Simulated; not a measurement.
Results of a calculation; reference values are marked as such.
All-electron atom: Md8+ in [Rn] 5f7.

Level of theory: scalar-relativistic Kohn-Sham, BLYP, spin-polarised, spherical densities, finite nucleus; open shells are filled with parallel spins first (spin-orbit coupling, left out, can overturn this in heavy ions); Fermi nuclear charge, rms radius 5.89 fm (estimated from 0.836 A^(1/3) + 0.57 fm) (a radial shooting solver on a logarithmic mesh with Libxc functionals).

Energy parts (hartree):
part                       energy
total                 -35593.4302
kinetic                43739.0885
electron-nucleus      -91378.9430
Hartree                12603.3814
exchange-correlation    -556.9571

Orbitals (lengths in bohr, moments of r in powers of bohr; r(max) is where P^2 peaks):
orbital  occ.  eigenvalue (hartree)   <1/r>    r(max)
1s up       1             -5378.536   146.7  0.006776
1s down     1             -5378.536   146.7  0.006776
2s up       1             -1047.745   34.66   0.04154
2s down     1             -1047.743   34.66   0.04154
2p up       3             -839.2891   27.27   0.03660
2p down     3             -839.2871   27.27   0.03660
3s up       1             -275.9845   12.64    0.1185
3s down     1             -275.9345   12.64    0.1184
3p up       3             -219.3223   10.60    0.1237
3p down     3             -219.2688   10.60    0.1237
3d up       5             -177.0562   9.712    0.1016
3d down     5             -177.0136   9.713    0.1016
4s up       1             -77.64715   5.545    0.2626
4s down     1             -77.61562   5.543    0.2626
4p up       3             -59.20167   4.742    0.2854
4p down     3             -59.17548   4.741    0.2854
4d up       5             -43.09932   4.275    0.2878
4d down     5             -43.06964   4.275    0.2878
4f up       7             -26.93822   3.936    0.2455
4f down     7             -26.89071   3.936    0.2456
5s up       1             -21.79560   2.578    0.5329
5s down     1             -21.64778   2.588    0.5319
5p up       3             -15.82605   2.192    0.5970
5p down     3             -15.64244   2.200    0.5956
5d up       5             -10.21113   1.865    0.6618
5d down     5             -10.00795   1.870    0.6599
5f up       7              -4.92835   1.440    0.7682
5f down     0              -4.73279   1.430    0.7675
6s up       1              -6.70945   1.189     1.073
6s down     1              -6.56010   1.174     1.078
6p up       3              -5.01393  0.9814     1.255
6p down     3              -4.90913  0.9658     1.265
6d up       0              -3.41505  0.7722     1.539
6d down     0              -3.35557  0.7580     1.558
7s up       0              -3.01285  0.5965     2.138
7s down     0              -2.97971  0.5913     2.160

The highest occupied level is 6p down at -133.58 eV. Spin moment in Bohr magnetons: 7. For comparison, the ionisation energy in NIST's Atomic Spectra Database is 144 eV (theoretical). In exact Kohn-Sham theory the highest level is minus the ionisation energy, but local and semilocal functionals leave it too shallow, through self-interaction and a potential that decays too fast; potentials with the right tail come closer. The density falls to 0.001 e/bohr^3 at r = 2.76 bohr.

Run time: the run behind this needed 0.36 s of wall time on one thread (processor not recorded).
